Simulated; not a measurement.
The numbers below are computed, except where a source is named.
Species: the nobelium ion No24+. Configuration: [Xe] 4f14 5d10 (the NIST ground configuration).

Code: a radial shooting solver on a logarithmic mesh with Libxc functionals. Model: scalar-relativistic Kohn-Sham, PBE, spin-unpolarised, spherical densities, point nucleus.

Energy parts (Ry):
| part | energy |
|---|---|
| total | -72779.9117 |
| kinetic | 90686.8860 |
| electron-nucleus | -185431.7725 |
| Hartree | 23059.7805 |
| exchange-correlation | -1094.8058 |

Orbitals (lengths in bohr, moments of r in powers of bohr; <r^-3> diverges for s and p1/2):
| orbital | occ. | eigenvalue (Ry) | <r^-3> | <r^4> | <r^2> | <1/r> |
|---|---|---|---|---|---|---|
| 1s | 2 | -11104.05 | - | 1.093e-07 | 0.0001914 | 151.4 |
| 2s | 2 | -2198.994 | - | 0.00001418 | 0.002823 | 35.68 |
| 2p | 6 | -1753.464 | 74840 | 0.00001474 | 0.002707 | 27.62 |
| 3s | 2 | -605.4877 | - | 0.0004991 | 0.01816 | 12.96 |
| 3p | 6 | -484.8016 | 18940 | 0.0006576 | 0.02050 | 10.75 |
| 3d | 10 | -397.8410 | 1886 | 0.0005165 | 0.01725 | 9.834 |
| 4s | 2 | -194.6048 | - | 0.009508 | 0.08172 | 5.691 |
| 4p | 6 | -155.2872 | 5297 | 0.01408 | 0.09869 | 4.833 |
| 4d | 10 | -122.0716 | 491.9 | 0.01705 | 0.1061 | 4.360 |
| 4f | 14 | -89.09872 | 114.9 | 0.01641 | 0.09830 | 4.028 |
| 5s | 2 | -76.70450 | - | 0.1365 | 0.3156 | 2.709 |
| 5p | 6 | -63.38787 | 1530 | 0.2150 | 0.3951 | 2.327 |
| 5d | 10 | -51.02453 | 132.5 | 0.3237 | 0.4802 | 2.050 |

The highest occupied level is 5d at -694.22 eV. Summed over all electrons, <r^2> = 11.35 bohr^2, which gives a Langevin (diamagnetic) susceptibility term of -8.99 x 10^-6 cm^3/mol.

Cost: the calculation behind this took 0.16 s (wall time) on one thread (processor not recorded).
